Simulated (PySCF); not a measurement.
[Pt(PMe2H)Cl3]-, C₂H₇Cl₃PPt (charge -1 and singlet state).
Cartesian coordinates in Å at the PBE0-D3(BJ)/def2-SVP level; atoms count from 1:
```
atom  x, y, z in Å
Pt1   -1.8948    0.6614    0.0310
P2     0.2930    0.4367    0.0247
C3     0.9635   -0.5433    1.4151
C4     0.9811   -0.3912   -1.4537
H5     1.0464    1.6397    0.0925
H6     0.7101   -0.0357    2.3563
H7     2.0514   -0.6958    1.3445
H8     0.4264   -1.5031    1.3827
H9     0.4449   -1.3492   -1.5304
H10    0.7434    0.2138   -2.3397
H11    2.0680   -0.5497   -1.3849
Cl12  -1.6675    2.9782    0.2127
Cl13  -4.2500    0.8028    0.0279
Cl14  -1.9351   -1.7083   -0.1355
```

Computed with PBE0-D3(BJ)/def2-SVP geometry optimisation, gas phase, def2 core potentials past Kr in PySCF 2.14.0.

Take the most abundant isotopes and a rigid rotor. 

Problem. Give the principal moments of inertia and the rotational constants in MHz.

Solution. Ia = 453.74, Ib = 700.55, Ic = 1016.89 u·Å²; 505379 MHz·u·Å²/I gives A = 1114, B = 721.4, C = 497.0 MHz.

Problem. Classify the top.

Solution. An asymmetric top; Ray's κ = -0.272.

Problem. Is it planar, by Δ = Ic − Ia − Ib?

Solution. Not planar: Δ = Ic − Ia − Ib = -137.40 u·Å². For a rigid frame Δ = −2 Σ m c², so Σ m c² = 68.70 u·Å² lies off the ab plane: 19.19 from hydrogen and 49.51 from heavier atoms. The atom farthest from that plane is 2.35 Å away.

Problem. List the rotational levels J(Ka,Kc) to J = 2 (MHz).

Solution. Above 0(0,0):
J = 1: 1(0,1) 1218, 1(1,1) 1611, 1(1,0) 1835
J = 2: 2(0,2) 3583, 2(1,2) 3823, 2(1,1) 4496, 2(2,1) 5674, 2(2,0) 5746

Problem. Which lines would a microwave search look for?

Solution. The dipole components (about the centre of mass, as the species is charged) are |μa| = 7.63 D, |μb| = 2.01 D, |μc| = 0.01 D. Intensities carry the squares of the components, which stand as 1.00 : 0.07 : 0.00 (a : b : c). Some lines, for components of 0.1 D or more:

```tsv
type	branch	J(Ka,Kc)	MHz	lower level (cm⁻¹)
b	Q	1(1,0) ← 1(0,1)	617	0.041
a	Q	2(1,1) ← 2(1,2)	673	0.128
b	Q	2(1,1) ← 2(0,2)	914	0.120
b	Q	2(2,0) ← 2(1,1)	1250	0.150
a	Q	3(1,2) ← 3(1,3)	1331	0.237
b	Q	3(1,2) ← 3(0,3)	1445	0.233
b	R	1(1,1) ← 0(0,0)	1611	0.000
b	Q	2(2,1) ← 2(1,2)	1850	0.128
a	R	2(1,2) ← 1(1,1)	2212	0.054
b	Q	3(2,2) ← 3(1,3)	2227	0.237
b	Q	3(3,0) ← 3(2,1)	2256	0.322
a	R	2(0,2) ← 1(0,1)	2365	0.041
b	R	2(1,2) ← 1(0,1)	2605	0.041
a	R	2(1,1) ← 1(1,0)	2661	0.061
b	R	3(0,3) ← 2(1,2)	3164	0.128
b	R	3(1,3) ← 2(0,2)	3519	0.120
a	R	3(2,2) ← 2(2,1)	3655	0.189
b	R	2(2,1) ← 1(1,0)	3838	0.061
a	R	3(2,1) ← 2(2,0)	3906	0.192
b	R	2(2,0) ← 1(1,1)	4135	0.054
b	R	3(2,2) ← 2(1,1)	4832	0.150
b	R	3(2,1) ← 2(1,2)	5828	0.128
b	R	3(3,0) ← 2(2,1)	6234	0.189
```

PBE0-D3(BJ)/def2-SVP frequencies: not computed here. The geometry's basis has no diffuse functions, a weakness for an anion. These are rigid-rotor constants of the computed structure; measured ground-state constants (B0) also hold zero-point vibration. A rigid rotor knows nothing of internal rotation, which can split or shift real lines. Quadrupole hyperfine structure (35Cl) is left out.

Time and hardware: the PBE0-D3(BJ)/def2-SVP geometry optimisation behind this (14 atoms in its input) took 2.1 min (wall time) on one thread of Arm Neoverse V2, with a peak memory of 0.7 GiB. The host was shared, so the time is rough.
